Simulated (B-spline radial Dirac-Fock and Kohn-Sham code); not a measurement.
# Es⁶⁰⁺: scattering cross sections and density moments

System: Es⁶⁰⁺, [Kr] 4d3.

Input file task.json (cfg lists n, l and occupation; rrms is the nuclear radius in fm):

```json
{"items": [{
  "Z": 99,
  "q": 60,
  "cfg": [[1, 0, 2], [2, 0, 2], [2, 1, 6], [3, 0, 2], [3, 1, 6], [3, 2, 10], [4, 0, 2], [4, 1, 6], [4, 2, 3]],
  "A": 252,
  "rrms": 5.8505,
  "do": ["scatter"],
  "s": [0.0, 0.05, 0.06, 0.07, 0.09, 0.11, 0.13, 0.16, 0.2, 0.25, 0.3, 0.37, 0.45, 0.55, 0.67, 0.83, 1.01, 1.23, 1.51, 1.85, 2.26, 2.76, 3.38],
  "pz": [0, 0.1, 0.14, 0.21, 0.3, 0.44, 0.64, 0.92, 1.3, 1.9, 2.8, 4.0, 5.8, 8.5, 12.0, 18.0, 26.0, 37.0, 54.0, 78.0, 110.0],
  "hv_scatter": [1000, 2000, 5000, 8047.8, 20000, 50000, 100000, 500000]
}]}
```

Command: `python xray_run.py task.json out`

Calculated with a radial atomic solver, using relativistic Hartree-Fock (Dirac-Fock) wave functions, averaged over the configuration.

| Quantity | Value |
| --- | --- |
| Sum of ⟨r⟩ | 5.719 bohr |
| Sum of ⟨r²⟩ | 1.303 bohr² |
| Sum of ⟨1/r⟩ | 774.42 per bohr |
| Langevin diamagnetic susceptibility | -1.03 × 10⁻⁶ cm³/mol |
| Lamb shielding (α²/3)Σ⟨1/r⟩ | 13750 ppm |

Coherent scattering is the Thomson cross section weighted by f₀², without anomalous dispersion; incoherent scattering is Klein-Nishina weighted by S. The Lamb formula is the non-relativistic shielding expression. Electron correlation is left out. A dash stands where the photon energy is too low for the impulse approximation behind that column.

| hν (keV) | coherent (b) | incoherent (b) | incoherent per electron (b) |
| --- | --- | --- | --- |
| 1 | 1010 | – | – |
| 2 | 1005 | – | – |
| 5 | 972.8 | – | – |
| 8.0478 | 916.4 | – | – |
| 20 | 619.0 | 4.297 | 0.110 |
| 50 | 240.7 | 9.556 | 0.245 |
| 100 | 88.35 | 12.44 | 0.319 |
| 500 | 5.601 | 10.48 | 0.269 |

Incoherent scattering overtakes coherent scattering between 100 and 500 keV.
